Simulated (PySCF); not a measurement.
Species: C4H10Te2.
Bonds: C1–C2, C2–Te3, Te3–Te4, Te4–C5, C5–C6. Hydrogens: H7, H8, H9 on C1; H10, H11 on C2; H12, H13 on C5; H14, H15, H16 on C6.

Computed, not measured: PySCF, PBE0-D3(BJ)/def2-SVP geometry optimisation, gas phase, def2 core potentials past Kr.

Question: How far are the bound atoms from Te3?

Answer: 2 atoms: C2 2.182 Å, Te4 2.700 Å. The nearest atom not counted as bound is H10, at 2.66 Å.

Question: What is the shape at Te3?

Answer: Bent: angle 98.6°.

Question: What are the other bond lengths?

Answer: C1–C2, C5–C6 1.511 Å; C1–H7 and 5 like bonds 1.102 Å; C2–H10 and 3 like bonds 1.100 Å.

Question: Give some angles away from the centre.

Answer: C1–C2–Te3 114.5°, Te3–Te4–C5 98.2°.

Question: What are the rotational constants (commonest isotopes, rigid rotor)?

Answer: A = 1411, B = 619.0, C = 610.9 MHz: a near-prolate asymmetric top.

Point group: C1 (no symmetry element, even within 0.4 Å). Charge 0, singlet. No PBE0-D3(BJ)/def2-SVP frequencies stand behind this structure, so it isn't proved a minimum.

The values belong to the conformer `[CH3:1][CH2:2][Te:3][Te:4][CH2:5][CH3:6]`: C1–C2–Te3–Te4 57°, C2–Te3–Te4–C5 -90°, Te3–Te4–C5–C6 -62°.

Time and hardware: the PBE0-D3(BJ)/def2-SVP geometry optimisation behind this (16 atoms in its input) took 73 s of wall time on one thread of Arm Neoverse V2, with a peak memory of 0.64 GiB. The host was shared with other jobs.
